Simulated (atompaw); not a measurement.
Building the PAW (atompaw) potential for carbon (C) (PBE, scalar-relativistic).

atompaw 4.2.0.5 input, output lines left out:

```
C 6
GGA-PBE scalarrelativistic loggrid 1500 logderivrange -5 5 251
2 2 0 0 0 0
2 1 0
0 0 0
c
v
v
2
2.35 1.90 1.85 1.30
y
-1.45
n
y
-1.5
n
y
0.35
n
custom polynom2 7 10 vanderbiltortho sinc
3 0 vpsmatchnc
1.00
2.35
2.35
2.35
2.35
```

All-electron outer shells of the reference configuration (PBE, scalar-relativistic, ld1.x):

```csv
shell,level (eV),outermost node (bohr),outermost maximum (bohr)
2s,-40.38,0.37,1.13
2p,-31.77,–,1.02
```

Calculated quality:

| Quantity | Value |
| --- | --- |
| Cutoffs needed | 18 Ry and 260 Ry (the cutoffs (Ry, on a coarse ladder) from which the occupation-weighted sum of valence levels, in a spherical-Bessel basis at the reference potential, stays within 10 and 1 mRy of its value at 400 Ry) |
| Ghost test | no extra level below or beside the all-electron valence levels (s, p, d, f tested) (spherical-Bessel basis up to 400 Ry, 20 bohr box) |
| Lowest eigenvalue of the overlap operator | 0.45 (s channel) |
| Overlap eigenvalues printed by atompaw (projector basis) | 0.8, 2.1, 54.7, 300, 354 |
| Share of each valence orbital outside the PAW sphere | 2s 6 %, 2p 7 % |

Generation and tests took about 0.69 s on one core of a shared server CPU.
